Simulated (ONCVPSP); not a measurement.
actinium, ONCV: configuration errors across variants

actinium (Ac), optimised norm-conserving Vanderbilt (ONCV), made with ONCVPSP 4.0.1 (PBEsol, scalar-relativistic). Core [Xe] 4f14 5d10, reference 6s2 6p6 6d1 7s2. Waves: 6s+7s: rc 2.55 bohr, ncon 4, nbas 8, qcut 5 1/bohr, 2 projectors; 6p: rc 3.00 bohr, ncon 4, nbas 7, qcut 5.1 1/bohr, 3 projectors, debl 2.9 Ha; 6d: rc 4.00 bohr, ncon 5, nbas 10, qcut 3.3 1/bohr, 2 projectors, debl 1 Ha; f scattering state at 0.38 Ha: rc 3.85 bohr, ncon 4, nbas 7, qcut 2.5 1/bohr, 1 projector. Local part: polynomial inside 1.95 bohr (lpopt 5, dvloc0 0 Ha). Core correction: none.

In the f channel the program set the typed energies aside and used 0.000 Ha.

All-electron excitation energies from the reference (eV): (1) 6s2 6p6 6d1 7s1 6.298; (2) 6s2 6p6 6d1 7s0 17.536; (3) 6s2 6p6 6d1 7s1.5 2.556.

Errors AE − PS in meV (a dash: test not solved or not reliable):

| change | (1) | (2) | (3) | bound ghosts | GHOST(+) flags above zero |
| --- | --- | --- | --- | --- | --- |
| base | -2.4 | -8.2 | -0.9 | none | s, p, f |
| d: debl 0.2 | -2.4 | -8.2 | -0.9 | none | s, p, f |
| d: debl 0.3 | -2.4 | -8.2 | -0.9 | none | s, p, f |
| d: debl 0.55 | -2.4 | -8.2 | -0.9 | none | s, p, f |
| d: debl 1.1 | -2.4 | -8.1 | -0.9 | none | s, p, f |
| d: debl 2.8 | -2.4 | -8.1 | -0.9 | none | s, p, f |
| d: debl 4.65 | -8.8 | -50 | -2.1 | none | s, p, d, f |

(1) Give the same row for: d: debl 1.55.

## Answers

(1) -2.4, -8.1, -0.9; bound ghosts: none; GHOST(+) flags above zero: s, p, f.

Cost: 8 timed runs behind this needed 7.2 to 8 s of wall time each (median 7.8 s), on one thread (processor not recorded).
